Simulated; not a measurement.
Species: the argon ion Ar+. Configuration: [Ne] 3s2 3p5.

Method: Dirac Kohn-Sham, OLYP, spin-unpolarised, spherical densities, finite nucleus; open shells fill j = l - 1/2 first; Fermi nuclear charge, rms radius 3.4274 fm; computed with a radial shooting solver on a logarithmic mesh with Libxc functionals.

Energy parts (eV):
total: -14391.579
kinetic: 14479.951
electron-nucleus: -34134.772
Hartree: 6098.213
exchange-correlation: -834.970

Orbitals (lengths in bohr, moments of r in powers of bohr):
orbital,occ.,eigenvalue (eV),<r^2>
1s1/2,2,-3133.969,0.009889
2s1/2,2,-311.7974,0.2023
2p1/2,2,-246.1199,0.1739
2p3/2,4,-243.8808,0.1760
3s1/2,2,-36.7663,2.157
3p1/2,2,-22.2538,2.830
3p3/2,3,-22.0577,2.859

The highest occupied level is 3p3/2 at -22.058 eV. For comparison, the ionisation energy in NIST's Atomic Spectra Database is 27.630 eV (measured). In exact Kohn-Sham theory the highest level is minus the ionisation energy, but local and semilocal functionals leave it too shallow, through self-interaction and a potential that decays too fast; potentials with the right tail come closer. The electron density at the nucleus is 4333 e/bohr^3.

Beside tabulated values, note that spin-unpolarised runs miss the spin-polarisation part of the exchange energy of open shells.

Time and hardware: the calculation behind this needed 0.08 s of wall time on one thread (processor not recorded).
